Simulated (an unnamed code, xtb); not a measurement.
# Two isomers of C3H11GeNSi

Structure a is `C[C@H]1C[SiH2][NH][GeH2]1`, a singlet and structure b is `C=C[SiH2][NH][GeH2][CH3]`, a singlet. Both are isolated molecules in the gas phase, relaxed with B3LYP-D3(BJ)/def2-SVP; the shapes shown needn't be the lowest conformers.

a (Å):

```xyz
17

C     0.6704    2.0437   -2.1425
C     0.1977    1.3669   -0.8550
C    -0.9778    2.1012   -0.1675
Ge   -0.3686   -0.5262   -1.0720
N    -1.5393   -0.5691    0.3658
Si   -1.7975    0.9756    1.1253
H    -0.1331    2.0691   -2.8975
H     1.5320    1.5224   -2.5913
H     0.9762    3.0870   -1.9529
H     1.0425    1.3190   -0.1447
H    -1.7485    2.3464   -0.9211
H    -0.6469    3.0637    0.2604
H    -1.1458    1.1068    2.4694
H    -3.2438    1.3050    1.3201
H    -1.9312   -1.4414    0.7043
H    -1.0909   -0.7965   -2.4179
H     0.7760   -1.5558   -0.9080
```

b (Å):

```yaml
atoms:
  - { symbol: C, position_ang: [0.9743, 1.6322, 1.0779] }
  - { symbol: C, position_ang: [1.9717, 0.7377, 1.0438] }
  - { symbol: C, position_ang: [0.1603, -0.5593, -2.2129] }
  - { symbol: Ge, position_ang: [-1.0296, -1.2195, -0.8068] }
  - { symbol: N, position_ang: [0.0082, -1.5041, 0.7022] }
  - { symbol: Si, position_ang: [1.6824, -1.1153, 0.9486] }
  - { symbol: H, position_ang: [-0.0745, 1.3133, 1.0601] }
  - { symbol: H, position_ang: [1.1520, 2.7126, 1.1282] }
  - { symbol: H, position_ang: [3.0055, 1.1118, 1.0658] }
  - { symbol: H, position_ang: [2.1180, -1.7665, 2.2214] }
  - { symbol: H, position_ang: [2.5376, -1.6450, -0.1582] }
  - { symbol: H, position_ang: [-0.4817, -1.9011, 1.4991] }
  - { symbol: H, position_ang: [-2.1404, -0.1841, -0.4943] }
  - { symbol: H, position_ang: [-1.7102, -2.5488, -1.2158] }
  - { symbol: H, position_ang: [0.6595, 0.3625, -1.8804] }
  - { symbol: H, position_ang: [0.9265, -1.3119, -2.4493] }
  - { symbol: H, position_ang: [-0.4163, -0.3420, -3.1242] }
```

**Question.** Estimate which is lower in electronic energy at CCSD(T)/def2-SVP + ΔMP2/def2-TZVPP, and by roughly how much.

**Answer.** The CCSD(T)/def2-SVP + ΔMP2/def2-TZVPP calculation puts structure a lower, by 14.2 kcal/mol.

Level by level:

| level | geometry | E(b) − E(a) (kcal/mol) | departure from the last row (kcal/mol) | job, with rough time for the two |
| --- | --- | --- | --- | --- |
| B3LYP-D3(BJ)/def2-SVP | B3LYP-D3(BJ)/def2-SVP | +15.0 | +0.8 | optimisation, 2.6 min |
| HF/def2-SVP | B3LYP-D3(BJ)/def2-SVP | +11.4 | −2.8 | part of the CCSD(T) run |
| MP2/def2-SVP | B3LYP-D3(BJ)/def2-SVP | +18.9 | +4.7 | part of the CCSD(T) run |
| CCSD(T)/def2-SVP | B3LYP-D3(BJ)/def2-SVP | +16.2 | +2.0 | single point |
| CCSD(T)/def2-SVP + ΔMP2/def2-TZVPP | B3LYP-D3(BJ)/def2-SVP | +14.2 |  | single point, 2.2 min |

As drawn, b has 1 C=C in place of 2 C–C. Structure a has a 5-membered ring, b no ring.

The levels shown agree on the order. The largest departure from CCSD(T)/def2-SVP + ΔMP2/def2-TZVPP is that of MP2/def2-SVP, 4.7 kcal/mol. Levels run at GFN2-xTB geometries aren't shown. The last row adds to CCSD(T) the change of the MP2 difference between the two basis sets, here −2.0 kcal/mol.

With thermal terms from frequencies at re-optimised GFN2-xTB minima (ideal gas, soft modes damped towards free rotors, one conformer each, 298.15 K, 1 atm): the zero-point term adds −3.0 kcal/mol; ΔH is +12.4 and ΔG +9.3 kcal/mol.

The correlated steps freeze 18 core orbitals; the filled d shell of Ge is correlated, in a basis made for valence electrons. Mirror images aren't counted in ΔG. Codes used: unnamed code, xtb 6.7.1; the last row on 4 threads of Arm Neoverse V1 on a shared host.
